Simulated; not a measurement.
Calculated with an electronic-structure code (gas phase, PBE0-D4/def2-TZVP geometries, no zero-point term in ΔE). CCSD(T)/CBS adds triple-zeta CCSD(T) − MP2 to the extrapolated MP2 energy (def2 sets, frozen cores). This one scheme is used for every species. Functionals use def2-TZVPP. B3LYP here is the variant with VWN-RPA as its local correlation; programs differ in this. HSE06 is defined as in plane-wave codes. Each species was taken in one conformer, which may not be the lowest.

Consider the formal exchange of groups at the Al–C bond: `[AlH2][CH]1N[SiH2]1` + `C=NO` → `C=[N][AlH2]` + `OC1N[SiH2]1`.

```tsv
level	ΔE (kcal/mol)	difference from CCSD(T)/CBS
LDA (SPW92)	-36.9	1.5
PBE-D4	-34.8	3.6
PBE0-D4	-37.2	1.2
r2SCANh-D4	-38.2	0.2
r2SCAN0-D4	-39.4	-1.0
PBE-QIDH	-39.5	-1.1
BLYP	-38.1	0.3
PBE0	-37.5	0.9
B3LYP	-40.1	-1.7
HSE06	-37.4	1.0
LC-ωPBE	-38.8	-0.4
RPA@PBE/def2-TZVPP	-36.3	2.1
CCSD/def2-TZVPP	-39.9	-1.5
MP2/def2-QZVPP	-40.1	-1.7
SCS-MP2/def2-QZVPP	-40.3	-1.9
CCSD/CBS(def2)	-39.9	-1.5
CCSD(T)/CBS	-38.4	0
```

Largest T1 diagnostic among the species: 0.015.

From r2SCAN to r2SCAN0 (25 % exact exchange), in def2-TZVPP and without D4, ΔE moves by −1.9 kcal/mol. At CCSD(T), def2-SVP lies −1.4 kcal/mol from the extrapolated value and def2-TZVPP +0.1 kcal/mol.

CCSD(T)/CBS has its own doubt, a few kJ/mol and more with outer-core shells, so smaller differences from it don't rank the levels.

Wall times of runs on species here (6 to 10 atoms): CCSD(T)/def2-SVP single point (4 runs), 0.5 to 3.6 s each; PBE0-D4/def2-TZVP vibrational analysis (4 runs), 16 s to 2.9 min each. They ran on 2 to 4 threads of Arm Neoverse V1 or Arm Neoverse V2. The hosts were shared, and the program was a development build.
